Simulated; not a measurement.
Reactions of CH5FGaNO, SMILES `C[O][Ga]([NH2])[F]`.

Program: an electronic-structure code. Geometries: PBE0-D4/def2-TZVP. ΔE: electronic, gas phase. CCSD(T)/CBS is the MP2 limit (def2-TZVPP, def2-QZVPP) plus CCSD(T) − MP2 in def2-TZVPP, frozen cores. This one scheme is used for every species, atoms too. Functionals use def2-TZVPP. B3LYP here is the variant with VWN-RPA as its local correlation; programs differ in this. No spin–orbit coupling; open shells (•) take unrestricted orbitals. Spin–orbit coupling would lower the free atoms: a little for C, F, O; clearly for Ga. For Ga outer-core shells are correlated without core-valence functions, so the limit isn't a true one: a few kJ/mol of doubt a bond, and 10 to 20 or more in all where bonds break to atoms. Scalar relativity is left out up to krypton. Each species was taken in one conformer, which may not be the lowest.

```tsv
reaction	B3LYP-D4 (kJ/mol)	HF/CBS(def2) (kJ/mol)	ωB97M-V (kJ/mol)	CCSD(T)/CBS(def2) (kJ/mol)
`C[O][Ga]([NH2])[F]` + CH₄ → `C[O][Ga]([CH3])[NH2]` + H–F	99	123	96	86
`C[O][Ga]([NH2])[F]` + H–F → `C[O][Ga]([F])[F]` + NH₃	-36	-49	-35	-25
`C[O][Ga]([NH2])[F]` + NH₃ → `C[O][Ga]([NH2])[NH2]` + H–F	61	73	60	49
`C[O][Ga]([NH2])[F]` + HCl → `[NH2][Ga]([F])[Cl]` + CH₃OH	-63	-76	-66	-62
`C[O][Ga]([NH2])[F]` + H₂S → `C[O][Ga]([F])[SH]` + NH₃	-53	-47	-52	-50
`C[O][Ga]([NH2])[F]` → C• + F• + Ga• + 5 H• + N• + O•	3554	2478	3570	3590
`C[O][Ga]([NH2])[F]` + H₂S → `[NH2][Ga]([F])[SH]` + CH₃OH	-37	-35	-40	-38
`C[O][Ga]([NH2])[F]` + `F[C@H]1[SiH2][C@@H]1Cl` → `C[O][Ga]([NH2])[Cl]` + `F[C@H]1[SiH2][C@@H]1F`	-7	-11	-7	0
`C[O][Ga]([NH2])[F]` + `CC(F)S` → `[NH2][Ga]([F])[SH]` + `COC(C)F`	-61	-70	-64	-59
`C[O][Ga]([NH2])[F]` + `CO[SiH](F)S` → `C[O][Ga]([F])[SH]` + `CO[SiH](N)F`	-65	-71	-64	-60
```

Largest T1 diagnostic: 0.014, for `C[O][Ga]([F])[F]`.

Wall times of runs on species here (2 to 13 atoms): PBE0-D4/def2-TZVPP single point (20 runs), 0.15 to 12 s each on 2 to 4 threads, plus one NVIDIA H100 GPU for one of the runs; PBE0-D4/def2-TZVP vibrational analysis (17 runs), 1.2 s to 8.5 min each on 2 to 4 threads, plus one NVIDIA H100 GPU for 2 of the runs. They ran on various AMD EPYC, Arm Neoverse and Intel Xeon processors (where recorded). Some hosts and some GPUs were shared, so the times are rough. The program was a development build.
